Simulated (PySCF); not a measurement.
A species of formula C7H10F2 has this rotational fingerprint, computed with PBE0/pcSseg-1 in PySCF (dipole) on a GFN2-xTB geometry, gas phase:

| Property | Result |
| --- | --- |
| Rotational constants | A = 2740, B = 1226, C = 982.8 MHz |
| Dipole components | \|μa\| = 1.72 D, \|μb\| = 0.32 D, \|μc\| = 1.24 D |
| Inertial defect | -82.65 u·Å² |
| κ | -0.72 |

**Question.** Which structure is it? (One computed conformer of each.)
A. `[F:1][CH2:2][C@@H:3]1[CH:4]=[CH:5][CH2:6][CH2:7][C@@H:8]1[F:9]` with F1–C2–C3–C4 -67°, C2–C3–C4–C5 -136°, C4–C5–C6–C7 -17°, C5–C6–C7–C8 47°, C6–C7–C8–F9 59°
B. `[CH3:1][C:2]1=[CH:3][C@@H:4]([F:5])[CH2:6][CH2:7][C@H:8]1[F:9]` with C2–C3–C4–F5 -142°, C3–C4–C6–C7 51°, C4–C6–C7–C8 -64°, C6–C7–C8–F9 -77°
C. `[CH2:1]=[CH:2][C@@H:3]([CH3:4])[C:5](=[CH2:6])[CH:7]([F:8])[F:9]` with C1–C2–C3–C4 120°, C2–C3–C5–C6 -107°, C3–C5–C7–F8 -174°

**Answer.** A. It is FC[C@@H]1C=CCC[C@@H]1F, an asymmetric top, point group C1. The candidates at the same level (rigid rotor, commonest isotopes):

```json
{"SMILES": "C=C[C@@H](C)C(=C)C(F)F", "A (MHz)": "2130", "B (MHz)": "1165", "C (MHz)": "938.9", "μa (D)": "2.21", "μb (D)": "0.47", "μc (D)": "0.73", "Δ (u·Å²)": "-132.69", "point group": "C1", "rotor": "asymmetric top"}
{"SMILES": "CC1=C[C@@H](F)CC[C@H]1F", "A (MHz)": "2352", "B (MHz)": "1331", "C (MHz)": "979.6", "μa (D)": "0.98", "μb (D)": "0.04", "μc (D)": "2.39", "Δ (u·Å²)": "-78.69", "point group": "C1", "rotor": "asymmetric top"}
{"SMILES": "FC[C@@H]1C=CCC[C@@H]1F", "A (MHz)": "2740", "B (MHz)": "1226", "C (MHz)": "982.8", "μa (D)": "1.72", "μb (D)": "0.32", "μc (D)": "1.24", "Δ (u·Å²)": "-82.65", "point group": "C1", "rotor": "asymmetric top"}
```

`CC1=C[C@@H](F)CC[C@H]1F` has A 14 % too low; `C=C[C@@H](C)C(=C)C(F)F` has A 22 % too low. No structure here is proved a minimum.

Cost: 3 timed runs behind this (PBE0/pcSseg-1 NMR shielding; inputs of 19 atoms) took 39 to 84 s of wall time each, on one thread of Arm Neoverse N1 or Arm Neoverse V2. The hosts were shared, so the times are rough.
